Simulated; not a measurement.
Reaction (redistribution): `FCO[SiH2]BCl` + `OBCO` → `OCBBCl` + `O[SiH2]OCF`

Gas-phase electronic energies from the program, PBE0-D4/def2-TZVP geometries. CCSD(T)/CBS adds triple-zeta CCSD(T) − MP2 to the extrapolated MP2 energy (def2 sets, frozen cores). Functionals use def2-TZVPP. B3LYP here is the variant with VWN-RPA as its local correlation; programs differ in this. Each species was taken in one conformer, which may not be the lowest. Close contacts that the SMILES don't draw, and that count in the energies: B···O 1.69 Å in `OCBBCl`.

```
             level  ΔE (kcal/mol)  difference from CCSD(T)/CBS
            PBE-D4            7.9                          0.8
         r2SCAN-D4            6.6                         -0.5
           PBE0-D4            8.2                          1.1
          B3LYP-D4            9.2                          2.1
           ωB97X-V            7.8                          0.7
           ωB97M-V            6.9                         -0.2
            B2PLYP            7.7                          0.6
               PBE            7.9                          0.8
            r2SCAN            6.6                         -0.5
              PBE0            8.2                          1.1
             B3LYP            9.2                          2.1
     HF/def2-TZVPP           12.4                          5.3
    MP2/def2-TZVPP            4.8                         -2.3
SCS-MP2/def2-TZVPP            5.8                         -1.3
   CCSD/def2-TZVPP            7.6                          0.5
CCSD(T)/def2-TZVPP            6.7                         -0.4
     HF/def2-QZVPP           12.3                          5.2
    MP2/def2-QZVPP            5.0                         -2.1
SCS-MP2/def2-QZVPP            6.1                         -1.0
      HF/CBS(def2)           12.3                          5.2
     MP2/CBS(def2)            5.2                         -1.9
    CCSD/CBS(def2)            8.0                          0.9
       CCSD(T)/CBS            7.1                            0
```

Largest T1 diagnostic among the species: 0.013.

In def2-TZVPP, CCSD(T) changes the Hartree–Fock value by −5.6 kcal/mol (the triples alone add −0.8 kcal/mol) and MP2 changes it by −7.6 kcal/mol.

CCSD(T)/CBS has its own doubt, a few kJ/mol and more with outer-core shells, so smaller differences from it don't rank the levels.

Wall times of runs on species here (9 to 11 atoms): PBE-D4/def2-TZVPP single point (4 runs), 1.7 to 3.4 s each on 2 to 4 threads; r2SCAN-D4/def2-TZVPP single point (4 runs), 3.1 to 7 s each on 2 to 4 threads; B97M-V/def2-TZVPP single point, 7 s on 2 threads; wB97M-V/def2-TZVPP single point (4 runs), 6.5 to 15 s each on 2 to 4 threads; PBE0-D4/def2-TZVP vibrational analysis, 75 s on 2 threads; CCSD(T)/def2-TZVPP single point (4 runs), 48 s to 3.5 min each on 2 to 4 threads. They ran on various AMD EPYC, Arm Neoverse and Intel Xeon processors. The hosts were shared with other jobs. The program was a development build.
